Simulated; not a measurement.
A geometry optimisation was started from the structure below. C2H8Ge2 (intended: SMILES C=[CH][GeH2][GeH3]), torsions set: C1-C2-Ge3-Ge4 = -60 deg, C2-Ge3-Ge4-H10 = -120 deg.

```xyz
12

C     -1.5700    -1.2231     0.6562
C     -0.2473    -1.3791     0.6839
Ge     0.9217     0.1474     0.6650
Ge     0.5408     1.4099    -1.3317
H     -2.2201    -2.0918     0.6672
H     -2.0121    -0.2324     0.6225
H      0.1816    -2.3754     0.7175
H      0.6318     1.0347     1.9022
H      2.3955    -0.3309     0.7022
H      1.8528     1.4780    -2.1542
H      0.0870     2.8439    -0.9571
H     -0.5618     0.7187    -2.1736
```
Charge 0, spin multiplicity 1.

Calculation: B3LYP (VWN5)/def2-TZVP, restricted.

After 38 energy evaluations the energy has fallen by 3.47 kcal/mol and the intended bonds are there. The end point (C1): minimum. The set torsions now read -114, -57°.

Final geometry:
Distances (Å): C1–C2 1.330, C1–H5 1.086, C1–H6 1.085, C2–Ge3 1.955, C2–H7 1.087, Ge3–Ge4 2.449, Ge3–H8 1.543, Ge3–H9 1.545, Ge4–H10 1.542, Ge4–H11 1.541, Ge4–H12 1.541; angles (°): C2–C1–H5 121.9, C2–C1–H6 122.2, H5–C1–H6 115.9, C1–C2–Ge3 123.9, C1–C2–H7 118.8, Ge3–C2–H7 117.2, C2–Ge3–Ge4 111.4, C2–Ge3–H8 108.3, C2–Ge3–H9 109.6, Ge4–Ge3–H8 110.1, Ge4–Ge3–H9 108.7, H8–Ge3–H9 108.6, Ge3–Ge4–H10 110.5, Ge3–Ge4–H11 110.8, Ge3–Ge4–H12 110.7, H10–Ge4–H11 108.1, H10–Ge4–H12 108.2, H11–Ge4–H12 108.4.

Bonds are judged by distance (1.2 times the sum of covalent radii, 1.32 for bridging hydrogen, 1.5 where pieces are held stiffly; atoms across a flat four-ring of two O, N, S or halogen bridges, and doubly bridged s-block atoms, are not joined).
